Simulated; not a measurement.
Relaxed structures of C2H6BN, closed shell (PBE0-D4/def2-TZVP; forces vanish, vibrations not checked; lower isomers may exist, and structures with a doubtful reference or unclear bonds are left out; Å). Program: an electronic-structure code. Basis: def2-TZVPP. Cores are frozen in the correlated methods.

**Question.** Rank them by CCSD(T) energy, lowest first, and give each one's height above the lowest. Links in brackets join atoms within 1.22 times the sum of their covalent radii (1.1 for two metals). (Judge from chemistry; the value comes from the calculation.)
A.
C₂H₆BN ([BH]1[CH2][CH2][NH]1)
```
10
angstrom
B -0.3320 1.0932 -0.4712
C -1.0781 -0.3162 -0.5197
C 0.2057 -0.8296 0.1802
N 0.7702 0.5167 0.1580
H -0.5282 2.2252 -0.7992
H -1.9869 -0.4208 0.0755
H 0.0520 -1.2244 1.1897
H 0.7843 -1.5576 -0.3978
H -1.2583 -0.7521 -1.5039
H 1.6681 0.7998 0.5127
```
B.
C₂H₆BN ([BH][CH][CH2][NH2])
```
10
angstrom
B -1.1092 1.1883 -0.7052
C -0.9567 -0.1019 -0.2430
C 0.2394 -0.8098 0.3316
N 1.4644 -0.0390 0.4350
H -1.2843 2.2783 -1.1091
H -1.8753 -0.6954 -0.3153
H -0.0069 -1.1838 1.3319
H 0.4542 -1.7023 -0.2670
H 1.3212 0.7758 1.0197
H 1.7533 0.2899 -0.4786
```
C.
C₂H₆BN ([BH2][CH][CH][NH2])
```
10
angstrom
B -0.6274 1.4057 -0.4892
C -0.7478 -0.0148 -0.0267
C 0.2926 -0.7561 0.4647
N 1.5618 -0.3554 0.6128
H -1.5695 2.0130 -0.9120
H -1.6955 -0.5433 -0.0588
H 0.1306 -1.7846 0.7835
H 2.2619 -0.9667 0.9845
H 0.4296 1.9881 -0.4504
H 1.8235 0.5795 0.3496
```

**Answer.** The calculation gives: A (0.00 kcal/mol), C (22.02 kcal/mol), B (54.28 kcal/mol). Heights count from the lowest.

T1 diagnostic: at most 0.014.

For scale, one of the runs: CCSD(T)/def2-TZVPP, 208 basis functions, launched by `dft run in.yaml --threads 2 --pin off --events-out ev --progress --plain --max-ram 4352MiB`. The run took 74 s on 2 CPU threads of an Arm Neoverse V1 (shared host), with 2.9 GiB of host memory at its peak.
